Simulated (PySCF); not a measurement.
Mapped SMILES: `[N:1]#[C:2]/[CH:3]=[C:4]1[CH:5]=[CH:6]/[C:7](=[CH:8]/[F:9])[SiH2:10]/1`. Hydrogens are named by the atom that carries them.

Computational details: geometry: GFN2-xTB, PBE0/pcSseg-1 with gauge-including orbitals, in PySCF 2.14 (relativity neglected, in vacuum, a single conformation, fast rotation and ring inversion assumed for equivalent nuclei).

Predict the 2D correlation tables (HSQC, COSY, HMBC).

Results:



HSQC (one-bond C–H):
```
          δH          δC
7.65 (H(C8))  168.5 (C8)
6.89 (H(C6))  149.8 (C6)
6.73 (H(C5))  145.2 (C5)
5.84 (H(C3))  109.9 (C3)
```

COSY cross peaks (H two or three bonds apart, from the bond graph; peaks can be absent where the dihedral angle is near 90°):
```
          δH            δH
6.89 (H(C6))  6.73 (H(C5))
```

HMBC (two and three bonds, from the bond graph):
```
            δH                                                                      δC
  7.65 (H(C8))                                                  149.8 (C6), 125.1 (C7)
  6.89 (H(C6))                          170.0 (C4), 168.5 (C8), 145.2 (C5), 125.1 (C7)
  6.73 (H(C5))                          170.0 (C4), 149.8 (C6), 125.1 (C7), 109.9 (C3)
  5.84 (H(C3))                                      170.0 (C4), 145.2 (C5), 125.1 (C2)
5.10 (H(Si10))  170.0 (C4), 168.5 (C8), 149.8 (C6), 145.2 (C5), 125.1 (C7), 109.9 (C3)
```

Scale: $^{1}$H, $^{13}$C vs TMS (reference shieldings calculated alike).

Short H···H contacts in this conformer between protons four or more bonds apart (candidates for NOE cross peaks, intensity ∝ r⁻⁶): H(C3)···H(C5) 2.56 Å, H(C6)···H(C8) 2.62 Å.

Shifts are as computed. Against solution values, carbons near 30 ppm lie about +3 ppm off and those near 130 ppm about +5 ppm. Of 1309 compounds with measured shifts, 239 miss one by over three times the rms of a fit or turn the order of signals round; such compounds aren't used in these exercises.

The PBE0/pcSseg-1 NMR shielding run behind this (16 atoms in its input) needed 78 s (wall time) on one thread of Arm Neoverse N1, with a peak memory of 0.92 GiB. The host was shared, so the time is rough.
